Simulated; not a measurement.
Correlation energies from several functionals, in hartree. Species: Sb [Kr] 4d10 5s2 5p3; Bh [Rn] 5f14 6d5 7s2; Fe3+ [Ar] 3d5; C3+ [He] 2s1. Method: non-relativistic Kohn-Sham, exchange-only PBE, spin-polarised, spherical densities, point nucleus; computed with a radial shooting solver on a logarithmic mesh with Libxc functionals. Every spin shell is full or empty, so the densities are truly spherical. Functionals are evaluated on that one density, not self-consistently.

\begin{tabular}{lrrrr}
functional & Sb & Bh & Fe3+ & C3+ \\ \hline
PW92 & -4.8310 & -11.538 & -2.0219 & -0.20308 \\
VWN5 & -4.8525 & -11.583 & -2.0322 & -0.20407 \\
PZ & -4.8279 & -11.549 & -2.0099 & -0.20225 \\
Chachiyo & -4.7664 & -11.420 & -1.9830 & -0.19947 \\
PBEsol & -3.0555 & -7.7577 & -1.1797 & -0.072594 \\
P86 & -3.0627 & -7.8051 & -1.1605 & -0.061224 \\
PW91 & -2.9164 & -7.4555 & -1.1214 & -0.067491 \\
OP (B88) & -2.4730 & -5.8145 & -1.0187 & -0.075874 \\
TPSS & -2.6998 & -6.9674 & -1.0290 & -0.054459 \\
revTPSS & -2.7334 & -7.0176 & -1.0458 & -0.057093 \\
SCAN & -2.6981 & -7.0470 & -1.0181 & -0.054693 \\
r2SCAN & -2.7147 & -7.0489 & -1.0255 & -0.054785 \\
B95 & -3.2807 & -8.7225 & -1.2251 & -0.073049 \\
\end{tabular}

Run times: 4 timed runs behind this needed 0.12 to 0.53 s of wall time each, on one thread (processor not recorded).
